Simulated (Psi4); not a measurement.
Someone meant to run Psi4 with HF/pcseg-1 on C$_{3}$H$_{3}$, charge -1, singlet, at a GFN2-xTB geometry (a gas-phase anion, which may not be bound at this level).

Here is a job for Psi4.
```
memory 2 GB

molecule mol {
-1 1
  C     0.001792   -0.000830    0.348052
  C     0.008117   -0.003758    1.576479
  C    -0.005887    0.002725   -1.143303
  H     0.039631    1.028479   -1.560260
  H     0.855571   -0.549931   -1.568224
  H    -0.919337   -0.467375   -1.558888
}

set basis pcseg-1
set reference rhf
set scf_type rijcosx

energy('scf')
print_variables()
```

It wrote (shortened):

```
Traceback (most recent call last):
  File "psi4", line 375, in <module>
  File "<string>", line 27, in <module>

RuntimeError:
Fatal Error: RIJCOSX is not a valid choice
The most recent 5 function calls were:

psi::PsiException::PsiException(std::__cxx11::basic_string<char, std::char_traits<char>, std::allocator<char> >, char const*, int)
psi::Data::assign(std::__cxx11::basic_string<char, std::char_traits<char>, std::allocator<char> >)
psi::Options::set_global_str(std::__cxx11::basic_string<char, std::char_traits<char>, std::allocator<char> > const&, std::__cxx11::basic_string<char, std::char_traits<char>, std::allocator<char> > const&)

Printing out the relevant lines from the Psithon --> Python processed input file:
      H    -0.919337   -0.467375   -1.558888
    ""","mol")
    core.IO.set_default_namespace("mol")
    core.set_global_option("BASIS", "pcseg-1")
    core.set_global_option("REFERENCE", "rhf")
--> core.set_global_option("SCF_TYPE", "rijcosx")
    energy('scf')
    print_variables()

!----------------------------------------------------------------------------------!
!                                                                                  !
! Fatal Error: RIJCOSX is not a valid choice                                       !
! The most recent 5 function calls were:                                           !
! psi::PsiException::PsiException(std::__cxx11::basic_string<char,                 !
!     std::char_traits<char>, std::allocator<char> >, char const*, int)            !
! psi::Data::assign(std::__cxx11::basic_string<char, std::char_traits<char>,       !
!     std::allocator<char> >)                                                      !
! psi::Options::set_global_str(std::__cxx11::basic_string<char,                    !
!     std::char_traits<char>, std::allocator<char> > const&,                       !
!     std::__cxx11::basic_string<char, std::char_traits<char>,                     !
!     std::allocator<char> > const&)                                               !
!                                                                                  !
!----------------------------------------------------------------------------------!
```

### Question
Diagnose this run.

### Answer
scf_type has a value that isn't offered. The program stops before any SCF cycle: `Fatal Error: RIJCOSX is not a valid choice`. Mend: df, pk, direct or cd, or the default.
```diff
 set reference rhf
-set scf_type rijcosx
```
The mended run converges to -115.20468 Eh.
